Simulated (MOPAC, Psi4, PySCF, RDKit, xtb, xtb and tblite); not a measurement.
Two geometries of SMILES NCCCC (C₄H₁₁N), relaxed at GFN2-xTB with one dihedral held; other torsions can differ between them too.

Structure A

```
16

C      2.2495     0.3488     0.6516
C      1.1131    -0.4442     0.0172
C     -0.2347     0.2511     0.1970
C     -1.4062    -0.5432    -0.4279
N     -2.4497    -0.9474     0.4972
H      3.1989    -0.1621     0.5096
H      2.3211     1.3373     0.2028
H      2.0819     0.4703     1.7199
H      1.0702    -1.4391     0.4672
H      1.3110    -0.5705    -1.0496
H     -0.1809     1.2486    -0.2436
H     -0.4234     0.3817     1.2670
H     -1.8870     0.0483    -1.2107
H     -1.0228    -1.4554    -0.8929
H     -2.0602    -1.5269     1.2337
H     -2.8672    -0.1327     0.9352
```

Structure B

```
16

C      2.2439     0.3507     0.6374
C      1.0983    -0.4454     0.0239
C     -0.2442     0.2572     0.2082
C     -1.4098    -0.5275    -0.4230
N     -2.6950    -0.3574     0.2310
H      3.1888    -0.1695     0.4989
H      2.3205     1.3309     0.1716
H      2.0829     0.4912     1.7044
H      1.0530    -1.4331     0.4881
H      1.2857    -0.5890    -1.0428
H     -0.1973     1.2633    -0.2144
H     -0.4340     0.3614     1.2820
H     -1.5298    -0.2471    -1.4720
H     -1.1804    -1.5972    -0.3886
H     -2.6305    -0.6397     1.2036
H     -2.9726     0.6190     0.2137
```

Which is lower in energy at the level M06-2X/def2-TZVP // GFN2-xTB run with Psi4, and by how much?

B is lower, by 1.80 kcal/mol (dihedral C2–C3–C4–N5: 120° in A, 150° in B).

E(B) − E(A) in kcal/mol at the other levels, on the same two geometries: GFN2-xTB (xtb and tblite) -1.21; MMFF94 // GFN2-xTB (RDKit) -2.54; PBE/def2-TZVP // GFN2-xTB (Psi4) -1.69; PBE-D3(BJ)/def2-TZVP // GFN2-xTB (Psi4) -1.66; UFF // GFN2-xTB (RDKit) -2.07; PM6, restricted, heats of formation // GFN2-xTB (MOPAC) -0.52; PM3, restricted, heats of formation // GFN2-xTB (MOPAC) -0.69; GFN1-xTB // GFN2-xTB (xtb) -0.91; restricted B3LYP/6-31G*, spherical d, density fitting // GFN2-xTB (PySCF) -1.86; restricted B3LYP/6-311+G**, spherical d, density fitting // GFN2-xTB (PySCF) -1.74; restricted Hartree-Fock/3-21G // GFN2-xTB (PySCF) -2.01; restricted LDA (SVWN5)/6-31G*, spherical d, density fitting // GFN2-xTB (PySCF) -1.90.
